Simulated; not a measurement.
Values are calculated unless marked as measured or tabulated.
All-electron atom: Cf11+ in [Xe] 4f14 5d10 5f4 6s1 6p4 (not the ground configuration). Level of theory: scalar-relativistic Kohn-Sham, r2SCAN, spin-polarised, spherical densities, finite nucleus; open shells are filled with parallel spins first (spin-orbit coupling, left out, can overturn this in heavy ions); meta-GGA in the generalised Kohn-Sham scheme; Fermi nuclear charge, rms radius 5.84 fm (estimated from 0.836 A^(1/3) + 0.57 fm) (a radial shooting solver on a logarithmic mesh with Libxc functionals).

Unscreened Slater integrals over Kohn-Sham orbitals (hartree). They are taken over the spin-up orbitals.

| integral | value |
|---|---|
| F0(6p,6p) | 0.67423 |
| F2(6p,6p) | 0.37258 |
| F0(6p,5f) | 0.76495 |
| F2(6p,5f) | 0.34005 |
| G2(6p,5f) | 0.17892 |
| G4(6p,5f) | 0.14375 |
| F0(6p,6s) | 0.71453 |
| G1(6p,6s) | 0.45677 |
| F0(6p,5d) | 0.80162 |
| F2(6p,5d) | 0.29927 |
| G1(6p,5d) | 0.087615 |
| G3(6p,5d) | 0.087450 |
| F0(5f,5f) | 0.96908 |
| F2(5f,5f) | 0.50203 |
| F4(5f,5f) | 0.33624 |
| F6(5f,5f) | 0.25020 |
| F0(5f,6s) | 0.83954 |
| G3(5f,6s) | 0.23437 |
| F0(5f,5d) | 1.0621 |
| F2(5f,5d) | 0.53847 |
| F4(5f,5d) | 0.35852 |
| G1(5f,5d) | 0.66189 |
| G3(5f,5d) | 0.41573 |
| G5(5f,5d) | 0.29948 |
| F0(6s,6s) | 0.76848 |
| F0(6s,5d) | 0.88965 |
| G2(6s,5d) | 0.15620 |
| F0(5d,5d) | 1.1938 |
| F2(5d,5d) | 0.63452 |
| F4(5d,5d) | 0.43485 |

Derived for the open shells (J is the average intra-shell exchange parameter used in DFT+U). 5f: F4/F2 = 0.670, F6/F2 = 0.498, J = (286 F2 + 195 F4 + 250 F6)/6435 = 0.04222 hartree. 6p: J = F2/5 = 0.07452 hartree.

The run behind this took 0.55 s of wall time on one thread (processor not recorded).
